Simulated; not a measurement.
All-electron atom: Rg in [Rn] 5f14 6d10 7d1 (a chosen configuration; the ground configuration is not known). All-electron calculation, scalar-relativistic Kohn-Sham, PW91, spin-polarised, spherical densities, finite nucleus; open shells are filled with parallel spins first (spin-orbit coupling, left out, can overturn this in heavy ions); Fermi nuclear charge, rms radius 6.05 fm (estimated from 0.836 A^(1/3) + 0.57 fm). Program: a radial shooting solver on a logarithmic mesh with Libxc functionals.

Unscreened Slater integrals over Kohn-Sham orbitals (hartree). They are taken over the spin-up orbitals. Empty in this configuration: 7s.

integral        value
F0(7d,7d)    0.088522
F2(7d,7d)    0.049003
F4(7d,7d)    0.032724
F0(7d,6d)     0.11209
F2(7d,6d)   0.0087558
F4(7d,6d)   0.0023295
G0(7d,6d)   0.0012150
G2(7d,6d)   0.0014164
G4(7d,6d)   0.0011113
F0(7d,6p)     0.11272
F2(7d,6p)   0.0049517
G1(7d,6p)   0.0020299
G3(7d,6p)   0.0013425
F0(7d,5f)     0.11314
F2(7d,5f)   0.0025254
F4(7d,5f)  0.00073307
G1(7d,5f)  0.00046923
G3(7d,5f)  0.00043828
G5(7d,5f)  0.00035895
F0(7d,7s)     0.11145
G2(7d,7s)   0.0016230
F0(6d,6d)     0.50420
F2(6d,6d)     0.26441
F4(6d,6d)     0.17562
F0(6d,6p)     0.58888
F2(6d,6p)     0.28198
G1(6d,6p)     0.31188
G3(6d,6p)     0.19585
F0(6d,5f)     0.63904
F2(6d,5f)     0.18280
F4(6d,5f)    0.089528
G1(6d,5f)    0.060797
G3(6d,5f)    0.054567
G5(6d,5f)    0.044013
F0(6d,7s)     0.41403
G2(6d,7s)     0.14984
F0(6p,6p)     0.75050
F2(6p,6p)     0.41092
F0(6p,5f)     0.88118
F2(6p,5f)     0.35580
G2(6p,5f)     0.17149
G4(6p,5f)     0.13669
F0(6p,7s)     0.44959
G1(6p,7s)    0.050564
F0(5f,5f)      1.2361
F2(5f,5f)     0.63014
F4(5f,5f)     0.42029
F6(5f,5f)     0.31244
F0(5f,7s)     0.47139
G3(5f,7s)    0.019106
F0(7s,7s)     0.36851

Derived for the open shells (J is the average intra-shell exchange parameter used in DFT+U). 7d: Racah B = F2/49 - 5 F4/441 = 0.0006290 hartree, C = 35 F4/441 = 0.002597 hartree, C/B = 4.13, F4/F2 = 0.668, J = (F2 + F4)/14 = 0.005838 hartree.

The run behind this took 0.58 s of wall time on one thread (processor not recorded).
